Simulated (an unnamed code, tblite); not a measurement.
Cost and result up the ladder for Ge(vinyl)F3 (C2H3F3Ge) (9 atoms). Charge 0, multiplicity 1. Geometry: PBE0-D4/def2-SVP.

```xyz
9

Ge   -0.733    0.262    0.965
C     0.057   -0.665   -0.497
C     1.044   -0.086   -1.186
H    -0.314   -1.662   -0.752
H     1.417    0.911   -0.933
H     1.519   -0.592   -2.033
F     0.041    1.782    1.184
F    -0.626   -0.553    2.473
F    -2.406    0.603    0.779
```

The unnamed code on 4 threads of Intel Xeon Platinum 8259CL on a shared host; xTB runs through tblite. Times are rough, summed over both states, and most runs start from the orbitals of an earlier one. PBE0-D4/def2-TZVP serves as the yardstick here, not as an exact answer. The other state is a triplet.

The xTB rows come from tblite.

xTB has no spin-polarisation term.

| level | functions | vertical triplet (eV) | difference from PBE0-D4/def2-TZVP (eV) |
| --- | --- | --- | --- |
| PBE-D4/def2-TZVP | 221 | 4.38 | 0.20 |
| GFN1-xTB | 35 | 5.12 | 0.94 |
| GFN2-xTB | 32 | 5.13 | 0.95 |
| r2SCAN-D4/def2-TZVP (with forces) | 221 | 4.06 | -0.13 |
| PBE0-D4/def2-TZVP | 221 | 4.18 | 0.00 |

(1) Estimate how long each takes.

Answers

(1) PBE-D4/def2-TZVP 6.2 s; PBE0-D4/def2-TZVP 9.5 s; r2SCAN-D4/def2-TZVP (with forces) 11 s. On shared hardware such times vary by a factor of up to 3.
